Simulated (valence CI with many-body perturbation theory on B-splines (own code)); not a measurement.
## Cm LXXXIV: fill in the table

Calculated by configuration interaction combined with many-body perturbation theory (CI+MBPT): three valence electrons over a frozen Dirac-Fock core [Ne], radial functions for each j: 11 s, 11 p, 9 d, 7 f, 5 g, 2 h, 1 i, with the one-electron correlation potential Σ1 (screened to all orders), the two-electron term Σ2, the three-electron term Σ3, Breit, model QED; selected single and double excitations, second order for the rest (own B-spline code, finite nucleus).

No measured spectrum was set against this ion. As an estimate, large intervals hold to a few tenths of a per cent, small ones and those within an open d or f shell to about a per cent.

```
                     Level  E (eV)
        (3s^2 3p1/2) J=1/2     0.0
        (3s 3p1/2^2) J=1/2   261.9
        (3s^2 3p3/2) J=3/2       ?
(3s 3p1/2 3p3/2) J=3/2 [a]  1528.0
    (3s 3p1/2 3p3/2) J=5/2  1554.5
(3s 3p1/2 3p3/2) J=3/2 [b]  1576.7
    (3s 3p1/2 3p3/2) J=1/2  1596.9
        (3s^2 3d3/2) J=3/2  1645.7
(3s 3p1/2 3d3/2) J=3/2 [a]  1818.0
     (3p1/2^2 3p3/2) J=3/2       ?
    (3s 3p1/2 3d3/2) J=5/2  1847.1
    (3s 3p1/2 3d3/2) J=1/2  1887.1
        (3s^2 3d5/2) J=5/2  1897.5
(3s 3p1/2 3d3/2) J=3/2 [b]       ?
(3s 3p1/2 3d5/2) J=5/2 [a]  2119.0
     (3p1/2^2 3d3/2) J=3/2       ?
    (3s 3p1/2 3d5/2) J=7/2       ?
(3s 3p1/2 3d5/2) J=5/2 [b]       ?
    (3s 3p1/2 3d5/2) J=3/2  2159.6
     (3p1/2^2 3d5/2) J=5/2  2430.1
```

Levels are named by their leading jj configuration (3d3/2^4 stands for four electrons in 3d with j = 3/2), which in mixed levels can hold well under half, so a name can repeat and another be missing. Letters in brackets count levels of one name in rising energy.

The levels stand in rising order. What does the calculation give for the missing energies?

(3s^2 3p3/2) J=3/2 1311.7; (3p1/2^2 3p3/2) J=3/2 1844.7; (3s 3p1/2 3d3/2) J=3/2 [b] 1904.9; (3p1/2^2 3d3/2) J=3/2 2134.4; (3s 3p1/2 3d5/2) J=7/2 2141.2; (3s 3p1/2 3d5/2) J=5/2 [b] 2155.4.

Time and hardware: the calculation behind this took 78 s of wall time on one thread of Arm Neoverse V2. The host was shared with other jobs, which can slow a run.
